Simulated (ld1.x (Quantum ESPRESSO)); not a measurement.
## PBE PAW dataset for rubidium, scalar-relativistic all-electron reference.

Input for ld1.x (Quantum ESPRESSO) 7.5:

```
&input
   title='Rb', zed=37., rel=1, dft='PBE', iswitch=3,
   config='[Kr] 4d1 5s0 5p0',
   nld=3, rlderiv=5.20, eminld=-4.0, emaxld=5.0, deld=0.02
 /
 &inputp
   pseudotype=3, lpaw=.true., tm=.true., lloc=-1, rcloc=2.95,
   nlcc=.true., new_core_ps=.true.,
   which_augfun='PSQ', rmatch_augfun_nc=.true.,
   file_pseudopw='Rb.UPF', file_wfcaegen='ae.wfc', file_wfcncgen='nc.wfc', file_beta='beta', file_chi='chi', file_wfcusgen='us.wfc'
 /
6
4S  1  0   2.00   0.00  2.10  2.80  0.0
5S  2  0   0.00   0.00  2.10  2.80  0.0
4P  2  1   6.00   0.00  2.30  2.70  0.0
5P  3  1   0.00   0.00  2.30  2.70  0.0
4D  3  2   1.00   0.00  4.30  4.80  0.0
4D  3  2   0.00   4.95  4.30  4.80  0.0
 &test
   configts(1)='4s2 4p6 4d1 5s0 5p0'
 /
```

Command:

```bash
ld1.x < Rb.in > Rb.out
```

The program printed (shortened: banner, matrices, multipoles, cross overlaps and the repeated all-electron block are left out):

```
[... start of the log left out ...]
     s(4D/4D) =  1.000000  <r> =   7.8788  <r2> =   78.7498  r(max) =   6.9524
     s(5S/5S) =  1.000000  <r> =   5.1328  <r2> =   30.5635  r(max) =   4.1127
     s(5P/5P) =  1.000000  <r> =   7.6820  <r2> =   67.7192  r(max) =   6.5311

     ------------------------ End of All-electron run ------------------------

     --------------------- Generating PAW atomic setup --------------------

      Generating local potential from pseudized AE potential:
      Matching radius rcloc =   2.9500

      Local pseudo, rcloc= 2.972 Estimated cut-off energy=     2.75 Ry

      Computing core charge for nlcc:

       r > 0.93 : true rho core
      Core charge pseudized with two Bessel functions
      Integrated core pseudo-charge :  13.46
      Wfc-us  4S rcutus= 2.827  Estimated cut-off energy=     7.09 Ry
      Wfc-us  5S rcutus= 2.827  Estimated cut-off energy=    14.59 Ry
      Wfc-us  4P rcutus= 2.689  Estimated cut-off energy=    11.61 Ry
      Wfc-us  5P rcutus= 2.689  Estimated cut-off energy=    21.35 Ry
      Wfc-us  4D rcutus= 4.778  Estimated cut-off energy=     4.83 Ry
      Wfc-us  4D rcutus= 4.778  Estimated cut-off energy=     7.93 Ry

     Required augmentation: PSQ   radius:    4.800000

     Q pseudized with Bessel functions
     Expected ecutrho=      80.7990 due to l1=  0   l2=  2

 %%%%%%%%%%%%%%%%%%%%%%%%%%%%%%%%%%%%%%%%%%%%%%%%%%%%%%%%%%%%%%%%%%%%%%%%%%%%%%
     Error in routine new_paw_hamiltonian (1):
     negative rho
 %%%%%%%%%%%%%%%%%%%%%%%%%%%%%%%%%%%%%%%%%%%%%%%%%%%%%%%%%%%%%%%%%%%%%%%%%%%%%%

     stopping ...
```

The run stopped because the spherical valence density built from the smooth waves and the augmentation charge turned negative at some radius.

The run took about 0.21 s on one core of a shared server CPU.
